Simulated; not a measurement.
Question: Excited configurations of Cf VI: one electron is placed in a higher orbital outside [Rn] 5f6. The ground configuration is [Rn] 5f7. Calculated with a radial shooting solver on a logarithmic mesh with Libxc functionals: scalar-relativistic Kohn-Sham, r2SCAN, spin-polarised, spherical densities, finite nucleus; open shells are filled with parallel spins first (spin-orbit coupling, left out, can overturn this in heavy ions); meta-GGA in the generalised Kohn-Sham scheme; Fermi nuclear charge, rms radius 5.84 fm (estimated from 0.836 A^(1/3) + 0.57 fm). Excitation = E - E(ground); binding = E(ion) - E, where the ion is the core of charge +6; n* = 6/sqrt(2 binding) in atomic units, and the quantum defect is n - n*.

outer orbital  excitation (eV)  binding (eV)     n*  quantum defect  eigenvalue (eV)  <r> (bohr)
6d                      22.759        55.188  2.979           3.021          -49.834       1.931
6f                      48.301        29.646  4.065           1.935          -26.616       3.159
7s                      27.973        49.974  3.131           3.869          -46.582       2.562
7d                      48.985        28.962  4.112           2.888          -26.713       3.899
7f                      58.844        19.103  5.064           1.936          -17.476       5.497

Estimate the row for 7p.

Answer: excitation (eV) 38.330; binding (eV) 39.617; n* 3.516; quantum defect 3.484; eigenvalue (eV) -36.823; <r> (bohr) 3.071. The Delta-SCF ionisation energy is 77.947 eV (NIST Atomic Spectra Database: 75 eV, theoretical). Self-interaction in the functional shifts the binding energies and quantum defects, so they are the method's values and not measured ones. Open shells are spherical and high-spin; term and fine-structure splittings are not resolved. Spin-orbit splitting is averaged out at the scalar-relativistic level.

Cost: 8 timed runs behind this needed 0.38 to 0.47 s of wall time each (median 0.4 s), on one thread (processor not recorded).
